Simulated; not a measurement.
Relaxation path of [SnCl3]+ (multiplicity 3). Method: PBE0/def2-TZVP with def2 ECPs, unrestricted.

```xyz
4

Sn    -0.0141    -0.0265     0.0024
Cl     2.2353    -0.2953    -0.4325
Cl    -0.9647    -0.9632     1.8352
Cl    -1.2565     1.2851    -1.4051
```
Charge +1, spin multiplicity 3.

Energy above the end point at the optimiser's evaluations (trial steps that it rejected included):

```
evaluation | kcal/mol
        1 | ############################## 35.23
        2 | ###################### 25.66
        3 | ################### 21.88
        4 | ############### 17.19
        5 | ########## 11.17
        6 | ###### 6.84
        7 | ## 2.87
        8 | # 1.76
        9 |  0.10
       10 |  0.00
       11 |  0.00
       12 |  0.00
```

Distances along the way (Å):

| evaluation | Sn1–Cl4 | Sn1–Cl2 | Sn1–Cl3 |
|---|---|---|---|
| 1 | 2.29 | 2.31 | 2.27 |
| 3 | 2.49 | 2.58 | 2.37 |
| 5 | 2.41 | 2.67 | 2.31 |
| 7 | 2.32 | 2.58 | 2.28 |
| 9 | 2.40 | 2.44 | 2.28 |
| 12 | 2.42 | 2.42 | 2.28 |

Outcome: the intended bonds are there, in a shape that is pyramidal, angles summing to 295°, with a short Cl···Cl contact of 2.70 Å; minimum (Cs). Spin–orbit coupling is left out, which matters for heavy atoms. At this level the state lies 47.5 kcal/mol above the end found at multiplicity 1. <S²> = 2.01.
